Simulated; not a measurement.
Species: Eu. Configuration: [Xe] 4f7 6s2. All-electron calculation, Dirac Kohn-Sham, PBE, spin-unpolarised, spherical densities, finite nucleus; open shells fill j = l - 1/2 first; Fermi nuclear charge, rms radius 5.1115 fm. Program: a radial shooting solver on a logarithmic mesh with Libxc functionals.

Normalised radial functions P(r) = r R(r) (large component), r in bohr:

```
   r/bohr * 4d5/2, o 4f7/2 (the largest magnitude, 1.36, reaches the edge; | marks zero, & curves that meet)
 0.001729                             &
 0.002013                             &
 0.002362                             &
  0.00275                             &
 0.003227                             &
 0.003757                             &
 0.004373                             &
 0.005132                             &
 0.005975                             &
 0.007011                             &
 0.008162                             &
 0.009502                             &
  0.01115                             &
  0.01298                             &
  0.01523                             &
  0.01774                             &
  0.02065                             o*
  0.02423                             o*
  0.02821                             o*
   0.0331                             o *
  0.03853                             o *
  0.04486                             o  *
  0.05264                             o    *
  0.06129                             o     *
  0.07192                             o       *
  0.08372                             |o        *
  0.09747                             |o          *
   0.1144                             | o           *
   0.1332                             |  o           *
    0.155                             |   o          *
   0.1819                             |     o       *
   0.2118                             |       o *
   0.2485                             |    *    o
   0.2893                          *  |           o
   0.3368                   *         |              o
   0.3953           *                 |                o
   0.4601     *                       |                  o
     0.54  *                          |                   o
   0.6286  *                          |                   o
   0.7318     *                       |                   o
   0.8588          *                  |                 o
   0.9998               *             |               o
    1.173                    *        |             o
    1.366                        *    |           o
     1.59                          *  |        o
    1.866                            *|      o
    2.172                             *     o
    2.549                             *   o
    2.968                             *  o
    3.455                             * o
    4.054                             *o
     4.72                             *o
    5.539                             *o
    6.448                             &
    7.507                             &
    8.809                             &
    10.26                             &
    12.03                             &
    14.01                             &
```

4d5/2: eigenvalue -132.25 eV, 1 radial node at r = 0.275 bohr, <r> = 0.659 bohr, 90 % of the charge inside 0.991 bohr. 4f7/2: eigenvalue -2.264 eV, 0 radial nodes, <r> = 0.995 bohr, 90 % of the charge inside 1.76 bohr.

Timing: the run behind this needed 0.15 s of wall time on one thread (processor not recorded).
